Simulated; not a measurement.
The gradient vanishes at this geometry of MoH6.

```xyz
7

Mo     0.0000     0.0000     0.2820
H      1.6548     0.0000     0.6453
H     -0.8274     1.4331     0.6453
H     -0.8274    -1.4331     0.6453
H      0.9574     0.0000    -1.0276
H     -0.4787     0.8291    -1.0276
H     -0.4787    -0.8291    -1.0276
```
Charge 0, spin multiplicity 1.

Q: A frequency calculation with Hartree-Fock/def2-TZVP with def2 ECPs, restricted follows. What does it show?

A: Minimum. Harmonic wavenumbers (cm⁻¹): 650, 650, 741, 779, 779, 850, 902, 902, 1126, 1949, 1949, 2005, 2152, 2152, 2197. Another start of this set ends 2.99 kcal/mol lower at this level (six-coordinate with largest angles of 166° and 163°, with two short H···H contacts, the shorter 0.78 Å, so MoH2(H2)2; C1).
